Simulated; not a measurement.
Ac XXXIX, 51 electrons, occupied as [Kr] 4d9.75 4f5 5d0.25 (fractional occupations, a model configuration). All-electron calculation, scalar-relativistic Kohn-Sham, exchange-only B88, spin-polarised, spherical densities, finite nucleus; open shells are filled with parallel spins first (spin-orbit coupling, left out, can overturn this in heavy ions); Fermi nuclear charge, rms radius 5.6697 fm. Program: a radial shooting solver on a logarithmic mesh with Libxc functionals.

Local quantities along the radius. ELF = 1/(1 + alpha^2) is the electron localisation function; alpha = (tau - tau_W)/tau_unif compares the Pauli kinetic energy density with that of the uniform gas (summed over spins); -r V(r) is the screened charge that the Kohn-Sham potential of spin up presents (atomic units); 4 pi r^2 rho is in e/bohr. tau is taken from the large components.

r (bohr),ELF,alpha,-r V(r),4 pi r^2 rho
0.0009499,1.000,0.02106,88.52,17.30
0.00108,1.000,0.02214,88.45,20.55
0.001227,0.999,0.02342,88.36,24.33
0.001406,0.999,0.02505,88.26,28.98
0.001598,0.999,0.02690,88.15,34.02
0.001816,0.999,0.02915,88.02,39.74
0.002064,0.999,0.03188,87.88,46.17
0.002365,0.999,0.03549,87.71,53.78
0.002688,0.998,0.03975,87.52,61.63
0.003055,0.998,0.04511,87.31,70.06
0.003472,0.997,0.05196,87.08,78.93
0.003977,0.996,0.06148,86.80,88.60
0.004521,0.995,0.07340,86.51,97.60
0.005138,0.992,0.08938,86.17,106.1
0.005839,0.988,0.1112,85.80,113.8
0.00669,0.980,0.1439,85.36,120.4
0.007604,0.966,0.1881,84.90,124.8
0.008642,0.940,0.2516,84.38,126.9
0.009822,0.894,0.3437,83.81,126.8
0.01116,0.815,0.4762,83.18,124.6
0.01279,0.688,0.6739,82.44,120.6
0.01454,0.545,0.9132,81.66,116.3
0.01652,0.422,1.170,80.81,113.0
0.01878,0.350,1.363,79.88,112.1
0.02151,0.338,1.398,78.79,115.4
0.02445,0.389,1.254,77.68,123.2
0.02779,0.487,1.026,76.49,135.2
0.03158,0.602,0.8135,75.20,149.3
0.03618,0.697,0.6597,73.71,163.2
0.04113,0.739,0.5938,72.20,171.5
0.04674,0.731,0.6066,70.59,172.5
0.05312,0.665,0.7100,68.87,165.6
0.06086,0.534,0.9345,66.94,152.9
0.06917,0.408,1.205,65.03,141.6
0.07862,0.355,1.349,63.05,136.7
0.08936,0.403,1.216,61.02,141.0
0.1024,0.540,0.9235,58.84,152.5
0.1164,0.664,0.7110,56.76,161.2
0.1322,0.721,0.6222,54.67,159.0
0.1503,0.688,0.6734,52.60,142.4
0.1708,0.539,0.9255,50.58,116.5
0.1957,0.327,1.433,48.51,91.80
0.2224,0.271,1.639,46.67,81.31
0.2528,0.403,1.218,45.02,83.91
0.2873,0.617,0.7871,43.50,90.65
0.3292,0.744,0.5866,42.07,89.73
0.3741,0.763,0.5571,40.95,76.06
0.4252,0.707,0.6431,40.11,54.00
0.4833,0.559,0.8885,39.49,31.76
0.5537,0.300,1.527,39.04,14.67
0.6293,0.099,3.018,38.76,5.917
0.7153,0.025,6.255,38.58,2.115
0.8129,0.008,10.83,38.45,0.7318
0.9314,0.004,15.75,38.36,0.2365
1.059,0.002,24.55,38.29,0.07344
1.203,0.000,50.35,38.24,0.01788
1.367,0.000,140.5,38.19,0.003095
1.567,0.000,587.0,38.15,0.0003059

On this mesh the ELF has minima near r = 0.022, 0.079, 0.22 bohr, which separate the shells, and maxima near 0.041 (0.74), 0.13 (0.72), 0.37 (0.76).

The calculation behind this took 0.24 s on one thread (processor not recorded).
